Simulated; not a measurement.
Results of a calculation; reference values are marked as such.
Orbital eigenvalues (eV) of the berkelium ion Bk83+, [Ne] 3s2 3p2, at several levels of relativity; Dirac values are averaged over j with weights 2j + 1. Spin-unpolarised spherical Kohn-Sham, BLYP, point nucleus unless stated (finite: rms radius 5.8153 fm), a radial shooting solver on a logarithmic mesh with Libxc functionals. A level marked "c x" has the speed of light scaled by that factor and shares open shells by 2j + 1; other Dirac levels either fill j = l - 1/2 first or share by 2j + 1.

| shell | non-rel. | scalar-rel. | Dirac, 2j+1 shares | Dirac, low j first | change of magnitude, last against first (%) |
|---|---|---|---|---|---|
| 1s | -120100 | -140640 | -140360 | -140290 | +16.82 |
| 2s | -27222 | -33185 | -33122 | -33087 | +21.54 |
| 2p | -26723 | -28484 | -28948 | -28913 | +8.20 |
| 3s | -11478 | -13356 | -13340 | -13324 | +16.08 |
| 3p | -11288 | -12008 | -12131 | -12115 | +7.32 |

Time and hardware: 4 timed runs behind this took 0.07 to 0.1 s of wall time each, on one thread of Intel Xeon Platinum 8259CL. The hosts were shared, so the times are rough.
